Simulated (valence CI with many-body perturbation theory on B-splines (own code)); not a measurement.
# Level structure of Og³⁵⁺

Calculated by valence CI with perturbative core correlation (CI+MBPT): five valence electrons over a frozen Dirac-Fock core [Xe] 4f14 5d10, radial functions for each j: 7 s, 7 p, 7 d, 7 f, 4 g, 2 h, with the one-electron correlation potential Σ1 (screened to all orders), the two-electron term Σ2, the three-electron term Σ3, Breit, model QED; selected single and double excitations, second order for the rest, scaled by the run's own slope (own B-spline code, finite nucleus).

The last digits are not significant, and no measured levels were compared; by estimate large intervals hold to a few tenths of a per cent, small ones and those within an open d or f shell to about a per cent. Among the levels kept, up to 770 cm⁻¹ of a level comes from second order outside the variational space, and about a tenth of that is noise between levels of different J, which matters for small intervals. The start configuration was taken from a lighter ion of the sequence.

Levels 1 to 45 of 214, with energies above the lowest level, (5f5/2^5) J=5/2. "Leading %" is the weight of the configuration and term that name the level; weights of strongly mixed levels are sums over their largest components and can fall short. In the jj column 3d3/2^4 stands for four electrons in 3d with j = 3/2.

```csv
No.,Configuration,Term,J,E (cm⁻¹),Leading %,Leading jj,g
1,5f5,4G°,5/2,0.0,35,5f5/2^5 (96 %),0.760
2,5f5,6H°,7/2,81186,40,5f5/2^4 5f7/2 (96 %),0.979
3,5f5,6H°,5/2,86695,31,5f5/2^4 5f7/2 (94 %),0.916
4,5f5,4F°,3/2,90381,37,5f5/2^4 5f7/2 (97 %),0.843
5,5f5,6F°,1/2,98746,36,5f5/2^4 5f7/2 (94 %),-0.057
6,5f5,2L°,15/2,104920,29,5f5/2^4 5f7/2 (98 %),0.991
7,5f5,2H°,9/2,106120,22,5f5/2^4 5f7/2 (91 %),1.006
8,5f5,4I°,11/2,112190,20,5f5/2^4 5f7/2 (94 %),1.000
9,5f5,2K°,13/2,115740,22,5f5/2^4 5f7/2 (93 %),0.992
10,5f5,2G°,7/2,120500,18,5f5/2^4 5f7/2 (86 %),1.067
11,5f4 6s,6I,7/2,122390,44,5f5/2^4 6s (92 %),0.618
12,5f5,2G°,9/2,131400,17,5f5/2^4 5f7/2 (87 %),1.073
13,5f4 6s,4H,9/2,137530,22,5f5/2^4 6s (93 %),0.946
14,5f5,2D°,5/2,137640,18,5f5/2^4 5f7/2 (90 %),1.239
15,5f5,2H°,11/2,144150,24,5f5/2^4 5f7/2 (88 %),1.094
16,5f5,4P°,3/2,146710,26,5f5/2^4 5f7/2 (94 %),1.493
17,5f4 6s,4F,3/2,149600,43,5f5/2^4 6s (96 %),0.584
18,5f4 6s,4F,5/2,155420,23,5f5/2^4 6s (95 %),1.136
19,5f5,6H°,9/2,177910,37,5f5/2^3 5f7/2^2 (92 %),1.036
20,5f5,6F°,5/2,181600,34,5f5/2^3 5f7/2^2 (95 %),0.918
21,5f5,4F°,3/2,187580,47,5f5/2^3 5f7/2^2 (96 %),0.763
22,5f5,6F°,7/2,187660,20,5f5/2^3 5f7/2^2 (85 %),1.072
23,5f5,4M°,15/2,188390,35,5f5/2^3 5f7/2^2 (98 %),1.059
24,5f5,6H°,11/2,188580,41,5f5/2^3 5f7/2^2 (89 %),1.047
25,5f5,4D°,7/2,188960,26,5f5/2^4 5f7/2 (80 %),1.246
26,5f5,2P°,1/2,189700,50,5f5/2^3 5f7/2^2 (93 %),0.206
27,5f5,4L°,13/2,192550,31,5f5/2^3 5f7/2^2 (92 %),1.052
28,5f5,4M°,17/2,196570,52,5f5/2^3 5f7/2^2 (99 %),1.020
29,5f5,4F°,5/2,198970,17,5f5/2^3 5f7/2^2 (88 %),1.165
30,5f5,4G°,7/2,202070,37,5f5/2^3 5f7/2^2 (92 %),0.986
31,5f4 6s,4P,1/2,203220,46,5f5/2^4 6s (94 %),2.368
32,5f5,6F°,9/2,203580,30,5f5/2^3 5f7/2^2 (86 %),1.091
33,5f5,4P°,3/2,207680,36,5f5/2^3 5f7/2^2 (94 %),1.592
34,5f5,4L°,15/2,208900,48,5f5/2^3 5f7/2^2 (97 %),1.007
35,5f5,4H°,9/2,209140,34,5f5/2^3 5f7/2^2 (94 %),1.032
36,5f5,2N°,19/2,211870,37,5f5/2^3 5f7/2^2 (96 %),1.030
37,5f4 6s,6I,9/2,212170,55,5f5/2^3 5f7/2 6s (89 %),0.917
38,5f4 6s,6I,11/2,212390,55,5f5/2^3 5f7/2 6s (93 %),1.045
39,5f5,2H°,11/2,212610,24,5f5/2^3 5f7/2^2 (95 %),1.015
40,5f5,2N°,21/2,213080,46,5f5/2^3 5f7/2^2 (98 %),1.031
41,5f5,4K°,13/2,213680,33,5f5/2^3 5f7/2^2 (96 %),1.006
42,5f5,2M°,17/2,214860,52,5f5/2^3 5f7/2^2 (98 %),1.000
43,5f5,2K°,13/2,216260,31,5f5/2^3 5f7/2^2 (97 %),1.019
44,5f5,6F°,11/2,217690,27,5f5/2^3 5f7/2^2 (82 %),1.126
45,5f5,4I°,9/2,218790,23,5f5/2^3 5f7/2^2 (95 %),1.045
```

Where two levels of one J and parity lie close, their mixing, g and order are uncertain.

The ionisation energy to 5f4 3H_4 of the next ion comes out as 1094.2 eV. All 214 levels together are meant to be complete up to 372330 cm⁻¹.

The calculation behind this took 21 min of wall time on one thread of Intel Xeon at 2.3 GHz. The host was shared with other jobs, which can slow a run.
